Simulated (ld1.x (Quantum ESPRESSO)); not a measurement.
**zirconium: what ld1.x (Quantum ESPRESSO) 7.5 does with a changed input**

Command:

```bash
ld1.x < Zr.in > Zr.out
```

Input:

```
&input
   title='Zr', zed=40., rel=1, dft='PBE', iswitch=3,
   config='[Kr] 4d2 4f-2 5s1 5p1',
   nld=4, rlderiv=2.90, eminld=-6.0, emaxld=5.0, deld=0.02
 /
 &inputp
   pseudotype=2, tm=.false., rho0=0.01, lloc=3,
   nlcc=.true.,
   file_pseudopw='Zr.UPF', file_wfcaegen='ae.wfc', file_wfcncgen='nc.wfc', file_beta='beta', file_chi='chi'
 /
5
4S  1  0   2.00   0.00  1.75  1.75  0.0
4P  2  1   6.00   0.00  1.85  1.85  0.0
4D  3  2   2.00   0.00  2.65  2.65  0.0
4F  4  3  -2.00  -0.15  2.25  2.25  0.0
 &test
   configts(1)='4s2 4p6 4d2 5s1 5p1'
 /
```

This is an input that runs to its end, with one change: count of waves off by +1. The unchanged file is no sound one. The potential misses its own reference levels by up to 0.4 eV. ld1.x takes every shell without a wave as core, so the model core holds the 5p, 5s electrons as well and exchange and correlation see them twice. This cancels in the reference configuration, but the file is broken for other ones, and its errors say nothing about a proper core correction.

Task: How does the run end?

Result: The program refuses the input: "read_psconfig: reading pseudo wavefunctions configuration".

```
Program LD1 v.7.5

 %%%%%%%%%%%%%%%%%%%%%%%%%%%%%%%%%%%%%%%%%%%%%%%%%%%%%%%%%%%%%%%%%%%%%%%%%%%%%%
     Error in routine read_psconfig (5010):
     reading pseudo wavefunctions configuration
 %%%%%%%%%%%%%%%%%%%%%%%%%%%%%%%%%%%%%%%%%%%%%%%%%%%%%%%%%%%%%%%%%%%%%%%%%%%%%%

     stopping ...
```
